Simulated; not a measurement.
The numbers below are computed, except where a source is named.
Question: Isoelectronic series with 36 electrons, each ion in its NIST ground configuration. Level of theory: scalar-relativistic Kohn-Sham, PBE, spin-polarised, spherical densities, finite nucleus; Fermi nuclear charge, rms radius of each element as measured or else 0.836 A^(1/3) + 0.57 fm (a radial shooting solver on a logarithmic mesh with Libxc functionals). Total energies (hartree) and mean radii <r> (bohr):

ion,configuration,E (hartree),4p,4s
Kr,[Kr],-2790.24145,1.946,1.572
Mo6+,[Kr],-4040.82503,1.153,1.064
Rh9+,[Kr],-4762.13930,0.9805,0.9223
Cd12+,[Kr],-5548.46577,0.8565,0.8152
Sb15+,[Kr],-6400.77330,0.7619,0.7309
Xe18+,[Kr],-7320.16106,0.6870,0.6625
La21+,[Kr],-8307.8749,0.6258,0.6058
Nd24+,[Kr],-9365.2954,0.5747,0.5578
Eu27+,[Kr],-10493.9155,0.5314,0.5165
Dy30+,[Kr],-11695.4731,0.4941,0.4806
Tm33+,[Kr],-12971.8726,0.4616,0.4491
Hf36+,[Kr],-14325.0895,0.4330,0.4211
Re39+,[Kr],-15757.5408,0.4077,0.3960
Pt42+,[Kr],-17271.6958,0.3850,0.3735
Tl45+,[Kr],-18870.4274,0.3646,0.3530
Po48+,[Kr],-20556.8188,0.3462,0.3343
Fr51+,[Kr],-22334.3181,0.3293,0.3171
Th54+,[Kr],-24207.0799,0.3140,0.3013
Np57+,[Kr],-26180.0968,0.2999,0.2866
Cm60+,[Kr],-28257.4549,0.2868,0.2730

Estimate the row of Es63+ ([Kr]).

Answer: E (hartree) -30445.6146; 4p 0.2748; 4s 0.2602.

Run times: 21 timed runs behind this took 0.21 to 0.25 s of wall time each (median 0.24 s), on one thread (processor not recorded).
